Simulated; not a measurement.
Relaxation path of H6O3Si2 (intended: SMILES O[SiH](O)O[SiH3]) (positions of O1 and Si2 exchanged). Method: PBE/def2-TZVP, restricted.

```xyz
11

O      0.6632     0.6143     0.1510
Si     1.9654     1.1685     1.1220
O      1.2812     0.0253    -1.3398
O     -0.1607    -0.6480     0.9839
Si    -1.6089    -0.9442     0.1023
H      2.3625     1.9142     0.6053
H     -0.2430     1.7466    -0.1062
H      1.8450    -0.7492    -1.0889
H     -2.3573    -2.0255     0.7598
H     -2.4522     0.2620     0.0838
H     -1.2952    -1.3641    -1.2731
```
Charge 0, spin multiplicity 1.

Energy above the end point at the optimiser's evaluations (trial steps that it rejected included):

```
evaluation  kcal/mol
----------  --------
1             437.76
4             234.63
8             153.54
11            119.57
15             32.56
18              3.27
22              0.55
25              0.45
29              0.35
32              0.30
36              0.28
39              0.25
43              0.19
46              0.14
50              0.08
53              0.05
57              0.02
60              0.01
64              0.00
67              0.00
```

Distances along the way (Å):

| evaluation | O1–H6 | Si2–H7 | O1–H7 | Si2–H6 |
|---|---|---|---|---|
| 1 | 2.19 | 2.59 | 1.47 | 0.99 |
| 14 | 2.65 | 2.17 | 0.99 | 1.55 |
| 27 | 2.65 | 2.27 | 0.97 | 1.48 |
| 40 | 2.62 | 2.26 | 0.97 | 1.48 |
| 53 | 2.62 | 2.25 | 0.97 | 1.48 |
| 67 | 2.62 | 2.25 | 0.97 | 1.48 |

Outcome: it is the intended molecule with like atoms exchanged; minimum (C1).
